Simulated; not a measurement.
Calculated with an electronic-structure code (gas phase, PBE0-D4/def2-TZVP geometries, no zero-point term in ΔE). CBS: MP2 limit from def2 TZ/QZ plus the TZ coupled-cluster correction, frozen cores. Functionals use def2-TZVPP. B3LYP here is the variant with VWN-RPA as its local correlation; programs differ in this. HSE06 is defined as in plane-wave codes. def2 core potentials past Kr. For As, Mo outer-core shells are correlated without core-valence functions, which leaves a few kJ/mol of doubt a bond. Scalar relativity is left out up to krypton. Each species was taken in one conformer, which may not be the lowest.

Reaction (redistribution): `[NH2][Mo](=[O])(=[O])[OH]` + `C[AsH][SiH3]` → `[CH3][Mo](=[O])(=[O])[OH]` + `N[AsH][SiH3]`

```json
{"level": "LDA (SPW92)", "ΔE (kcal/mol)": "21.9", "difference from CCSD(T)/CBS": "2.0"}
{"level": "PBE-D4", "ΔE (kcal/mol)": "21.0", "difference from CCSD(T)/CBS": "1.1"}
{"level": "revPBE-D4", "ΔE (kcal/mol)": "21.1", "difference from CCSD(T)/CBS": "1.2"}
{"level": "BLYP-D4", "ΔE (kcal/mol)": "20.8", "difference from CCSD(T)/CBS": "0.9"}
{"level": "r2SCAN-D4", "ΔE (kcal/mol)": "21.5", "difference from CCSD(T)/CBS": "1.6"}
{"level": "B97M-V", "ΔE (kcal/mol)": "20.2", "difference from CCSD(T)/CBS": "0.3"}
{"level": "PBE0-D4", "ΔE (kcal/mol)": "20.8", "difference from CCSD(T)/CBS": "0.9"}
{"level": "B3LYP-D4", "ΔE (kcal/mol)": "20.6", "difference from CCSD(T)/CBS": "0.7"}
{"level": "r2SCANh-D4", "ΔE (kcal/mol)": "21.4", "difference from CCSD(T)/CBS": "1.5"}
{"level": "r2SCAN0-D4", "ΔE (kcal/mol)": "21.2", "difference from CCSD(T)/CBS": "1.3"}
{"level": "HSE06-D4", "ΔE (kcal/mol)": "20.8", "difference from CCSD(T)/CBS": "0.9"}
{"level": "BHLYP-D4", "ΔE (kcal/mol)": "20.2", "difference from CCSD(T)/CBS": "0.3"}
{"level": "CAM-B3LYP-D4", "ΔE (kcal/mol)": "20.5", "difference from CCSD(T)/CBS": "0.6"}
{"level": "ωB97X-V", "ΔE (kcal/mol)": "20.1", "difference from CCSD(T)/CBS": "0.2"}
{"level": "B2PLYP", "ΔE (kcal/mol)": "20.7", "difference from CCSD(T)/CBS": "0.8"}
{"level": "PBE-QIDH", "ΔE (kcal/mol)": "20.9", "difference from CCSD(T)/CBS": "1.0"}
{"level": "PBE", "ΔE (kcal/mol)": "20.8", "difference from CCSD(T)/CBS": "0.9"}
{"level": "revPBE", "ΔE (kcal/mol)": "20.4", "difference from CCSD(T)/CBS": "0.5"}
{"level": "r2SCAN", "ΔE (kcal/mol)": "21.5", "difference from CCSD(T)/CBS": "1.6"}
{"level": "PBE0", "ΔE (kcal/mol)": "20.6", "difference from CCSD(T)/CBS": "0.7"}
{"level": "r2SCANh", "ΔE (kcal/mol)": "21.3", "difference from CCSD(T)/CBS": "1.4"}
{"level": "r2SCAN0", "ΔE (kcal/mol)": "21.1", "difference from CCSD(T)/CBS": "1.2"}
{"level": "HSE06", "ΔE (kcal/mol)": "20.6", "difference from CCSD(T)/CBS": "0.7"}
{"level": "BHLYP", "ΔE (kcal/mol)": "20.0", "difference from CCSD(T)/CBS": "0.1"}
{"level": "CAM-B3LYP", "ΔE (kcal/mol)": "20.4", "difference from CCSD(T)/CBS": "0.5"}
{"level": "LC-ωPBE", "ΔE (kcal/mol)": "20.6", "difference from CCSD(T)/CBS": "0.7"}
{"level": "RPA@PBE/def2-TZVPP", "ΔE (kcal/mol)": "19.8", "difference from CCSD(T)/CBS": "-0.1"}
{"level": "HF/def2-SVP", "ΔE (kcal/mol)": "20.9", "difference from CCSD(T)/CBS": "1.0"}
{"level": "MP2/def2-SVP", "ΔE (kcal/mol)": "23.8", "difference from CCSD(T)/CBS": "3.9"}
{"level": "CCSD(T)/def2-SVP", "ΔE (kcal/mol)": "22.0", "difference from CCSD(T)/CBS": "2.1"}
{"level": "HF/def2-TZVPP", "ΔE (kcal/mol)": "18.7", "difference from CCSD(T)/CBS": "-1.2"}
{"level": "MP2/def2-TZVPP", "ΔE (kcal/mol)": "21.6", "difference from CCSD(T)/CBS": "1.7"}
{"level": "SCS-MP2/def2-TZVPP", "ΔE (kcal/mol)": "20.6", "difference from CCSD(T)/CBS": "0.7"}
{"level": "CCSD/def2-TZVPP", "ΔE (kcal/mol)": "19.4", "difference from CCSD(T)/CBS": "-0.5"}
{"level": "CCSD(T)/def2-TZVPP", "ΔE (kcal/mol)": "20.1", "difference from CCSD(T)/CBS": "0.2"}
{"level": "HF/def2-QZVPP", "ΔE (kcal/mol)": "18.6", "difference from CCSD(T)/CBS": "-1.3"}
{"level": "SCS-MP2/def2-QZVPP", "ΔE (kcal/mol)": "20.4", "difference from CCSD(T)/CBS": "0.5"}
{"level": "HF/CBS(def2)", "ΔE (kcal/mol)": "18.6", "difference from CCSD(T)/CBS": "-1.3"}
{"level": "MP2/CBS(def2)", "ΔE (kcal/mol)": "21.4", "difference from CCSD(T)/CBS": "1.5"}
{"level": "CCSD/CBS(def2)", "ΔE (kcal/mol)": "19.3", "difference from CCSD(T)/CBS": "-0.6"}
{"level": "CCSD(T)/CBS", "ΔE (kcal/mol)": "19.9", "difference from CCSD(T)/CBS": "0"}
```

Largest T1 diagnostic among the species: 0.025, so the coupled-cluster value is less sure than usual.

At CCSD(T), def2-SVP lies +2.1 kcal/mol from the extrapolated value and def2-TZVPP +0.2 kcal/mol. In def2-TZVPP, CCSD(T) changes the Hartree–Fock value by +1.4 kcal/mol (the triples alone add +0.6 kcal/mol) and MP2 changes it by +2.9 kcal/mol. Leaving LDA and LC-ωPBE aside and taking each functional with its dispersion term where it has one, the values, not all of them listed here, spread over 1.8 kcal/mol, from ωB97M-V to r2SCAN-D4. LDA lies +1.1 kcal/mol from PBE without D4.

CCSD(T)/CBS has its own doubt, a few kJ/mol and more with outer-core shells, so smaller differences from it don't rank the levels.

Wall-clock times of runs on species here (8 to 10 atoms): revPBE-D4/def2-TZVPP single point (4 runs), 1.3 to 2.8 s each on 2 to 4 threads; HSE06-D4/def2-TZVPP single point, 2.4 s on 4 threads; B3LYP-D4/def2-TZVPP single point (4 runs), 2.9 to 6.5 s each on 2 to 4 threads; r2SCAN-D4/def2-TZVPP single point (4 runs), 3 to 6.5 s each on 2 to 4 threads; wB97M-V/def2-TZVPP single point (4 runs), 7.5 to 16 s each on 2 to 4 threads; CCSD(T)/def2-TZVPP single point (4 runs), 55 s to 3.2 min each on 2 to 4 threads. They ran on various Arm Neoverse and Intel Xeon processors (where recorded). Some hosts were shared, so the times are rough. The program was a development build.
